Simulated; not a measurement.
Input:

Input:
```yaml
crystal:
  periodic: [false, false, false]
  atoms:
    - {symbol: Pb, position_ang: [-0.00000000, -0.00000000, -0.78916918]}
    - {symbol: Br, position_ang: [0.00000000, 0.00000000, 1.84891064]}
basis:
  gaussian:
    orbitals: def2-TZVPD
hamiltonian:
  xc: {name: wB97M-V}
total_charge: -1
magnetization: {spin_polarized: true, initial_magnetization: 2}
```

What final total energy does it print?

-2766.90717 Eh (wB97M-V/def2-TZVPD). The basis has 113 functions.
